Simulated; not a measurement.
Ce6+, 52 electrons, occupied as [Kr] 4d10 5s2 5p4 (the NIST ground configuration). Calculated with a radial shooting solver on a logarithmic mesh with Libxc functionals: non-relativistic Kohn-Sham, PBEsol, spin-polarised, spherical densities, point nucleus; open shells are filled with parallel spins first (spin-orbit coupling, left out, can overturn this in heavy ions); relativity is left out, which matters for an element this heavy.

Unscreened Slater integrals over Kohn-Sham orbitals (cm^-1). They are taken over the spin-up orbitals. Empty in this configuration: 4f.

integral    value
F0(5p,5p)  124570
F2(5p,5p)   68174
F0(5p,5s)  128950
G1(5p,5s)   89443
F0(5p,4d)  153390
F2(5p,4d)   47015
G1(5p,4d)   13428
G3(5p,4d)   13355
F0(5p,4f)  148070
F2(5p,4f)   53713
G2(5p,4f)   25308
G4(5p,4f)   20608
F0(5s,5s)  134000
F0(5s,4d)  162990
G2(5s,4d)   16844
F0(5s,4f)  156750
G3(5s,4f)   27039
F0(4d,4d)  270150
F2(4d,4d)  137990
F4(4d,4d)   92501
F0(4d,4f)  243810
F2(4d,4f)  119180
F4(4d,4f)   76592
G1(4d,4f)  140910
G3(4d,4f)   88905
G5(4d,4f)   62988
F0(4f,4f)  224090
F2(4f,4f)  109260
F4(4f,4f)   69107
F6(4f,4f)   49877

Derived for the open shells (J is the average intra-shell exchange parameter used in DFT+U). 5p: J = F2/5 = 13630 cm^-1.

Run time: the run behind this needed 0.22 s on one thread (processor not recorded).
